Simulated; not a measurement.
Values are calculated unless marked as measured or tabulated.
Species: the curium ion Cm3+. Configuration: [Hg] 5f7.5 6p5.5 (fractional occupations, a model configuration). Code: a radial shooting solver on a logarithmic mesh with Libxc functionals. Model: Dirac Kohn-Sham, LDA (Slater exchange, Perdew-Wang correlation), spin-unpolarised, spherical densities, point nucleus; open shells fill j = l - 1/2 first.

Radial electron density D(r) = 4 pi r^2 rho(r):

```
   r/bohr * D(r) (the largest magnitude, 187, reaches the edge; | marks zero)
 0.001951 |                  *
 0.002623 |                        *
 0.003526 |                               *
 0.004741 |                                      *
 0.006323 |                                           *
 0.008502 |                                            *
  0.01143 |                                          *
  0.01537 |                                      *
  0.02066 |                                        *
  0.02756 |                                               *
  0.03705 |                                                      *
  0.04981 |                                                   *
  0.06697 |                                            *
  0.08932 |                                                 *
   0.1201 |                                                    *
   0.1615 |                                      *
   0.2171 |                                   *
   0.2895 |                                      *
   0.3893 |                       *
   0.5233 |             *
   0.7036 |           *
   0.9385 |       *
    1.262 |    *
    1.696 | *
    2.281 |*
    3.042 *
     4.09 *
    5.499 *
```

D(r) has 4 maxima, at r = 0.00810, 0.0395, 0.111, 0.272 bohr, and minima at 0.0169, 0.0697, 0.196 bohr, inside which lie 2.09, 10.86, 30.25 electrons.

The run behind this needed 0.23 s (wall time) on one thread (processor not recorded).
